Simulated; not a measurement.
Effect of the nuclear size on neutral mendelevium, [Rn] 5f13 7s2. Calculated with a radial shooting solver on a logarithmic mesh with Libxc functionals: Dirac Kohn-Sham, LDA (Slater exchange, Perdew-Wang correlation), spin-unpolarised, spherical densities, finite nucleus; open shells fill j = l - 1/2 first; Fermi nuclear charge, rms radius 5.89 fm. The rms radius is varied about that value; shifts are against it.

\begin{tabular}{lrrrrrrrrr}
rms radius (fm) & total energy shift (eV) & density at nucleus (e/bohr^3) & 1s1/2 shift (meV) & 2s1/2 shift (meV) & 5p1/2 shift (meV) & 6s1/2 shift (meV) & 6p1/2 shift (meV) & 7s1/2 shift (meV) & 7p1/2 (empty) shift (meV) \\ \hline
5.1909 & -197 & 1.446e+07 & -73800 & -13800 & -23.9 & -47.4 & -0.690 & -1.99 & 1.30 \\
5.5504 & -96.8 & 1.379e+07 & -36300 & -6770 & -11.8 & -23.3 & -0.343 & -0.980 & 0.638 \\
5.8921 & 0 & 1.322e+07 & 0.000 & 0.000 & 0.000 & 0.000 & 0.000 & 0.000 & 0.000 \\
6.3988 & 147 & 1.247e+07 & 55000 & 10200 & 17.9 & 35.3 & 0.533 & 1.48 & -0.966 \\
7.1412 & 368 & 1.153e+07 & 138000 & 25700 & 45.0 & 88.3 & 1.37 & 3.71 & -2.42 \\
\end{tabular}

Slopes of the eigenvalues against <r^2> in GHz/fm^2, as finite differences over the two radii next to the reference (eigenvalue slopes, not the field-shift constants of lines): 1s1/2 2180000, 2s1/2 406000, 5p1/2 707, 6s1/2 1400, 6p1/2 20.9, 7s1/2 58.8, 7p1/2 (empty) -38.3.

Timing: 5 timed runs behind this took 0.17 to 0.18 s of wall time each (median 0.17 s), on one thread (processor not recorded).
